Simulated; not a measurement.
`[CH3][In]([NH2])[TeH]` and `[CH3][In]([NH2])[Br]` differ in one atom or group.

PBE0-D4/def2-TZVP geometries, multiplicity 1. Each molecule was computed in one conformer, which needn't be the lowest.

Elements past krypton have def2 core potentials. Scalar relativity is left out up to krypton.

```csv
property,`[CH3][In]([NH2])[TeH]`
HOMO energy (PBE/def2-TZVPP) / eV,-5.28
LUMO energy (ωB97M-V/def2-TZVPP) / eV,0.70
zero-point energy (PBE0-D4/def2-TZVP) / kJ/mol,176.6
size of the dipole moment (ωB97M-V/def2-TZVPP) / D,1.97
"ideal-gas entropy at 298 K and 1 bar (rigid rotor, harmonic PBE0-D4/def2-TZVP) / J/(mol·K)",409
HOMO energy (PBE0/def2-TZVPP) / eV,-6.33
```

(1) Give the same properties after the change, and the shifts. (Best estimate.)

## Answers

(1) The program gave:
```tsv
property	`[CH3][In]([NH2])[Br]`	shift
HOMO energy (PBE/def2-TZVPP) / eV	-5.96	-0.68
LUMO energy (ωB97M-V/def2-TZVPP) / eV	0.55	-0.15
zero-point energy (PBE0-D4/def2-TZVP) / kJ/mol	161.1	-15.5
size of the dipole moment (ωB97M-V/def2-TZVPP) / D	3.54	1.57
ideal-gas entropy at 298 K and 1 bar (rigid rotor, harmonic PBE0-D4/def2-TZVP) / J/(mol·K)	384	-25
HOMO energy (PBE0/def2-TZVPP) / eV	-7.29	-0.96
```

With PBE0 the HOMO falls by 0.96 eV and the LUMO falls by 0.17 eV, so the gap widens by about 0.79 eV. PBE moves the HOMO by -0.68 eV and ωB97M-V by -1.22 eV. The zero-point energy changes by -15.5 kJ/mol with -3 modes. Dipoles are sizes alone; their direction can turn. Modes under 60 cm⁻¹, often nearly free rotors, make the harmonic entropy too high.

Spin–orbit coupling is left out; it splits and shifts lone-pair levels of the heavy atoms by tenths of an eV.

Positive LUMOs are unbound, so they and the gaps depend on the basis.

Wall-clock times of runs on species here (9 to 10 atoms): PBE0-D4/def2-TZVPP single point (2 runs), 1.8 to 9 s each on 2 to 4 threads; PBE0-D4/def2-TZVP vibrational analysis (2 runs), 83 s to 2.3 min each on 2 to 4 threads, plus one NVIDIA H100 GPU for one of the runs. They ran on AMD EPYC 7R13 or Intel Xeon 6975P-C. The hosts and some GPUs were shared with other jobs. The program was a development build.
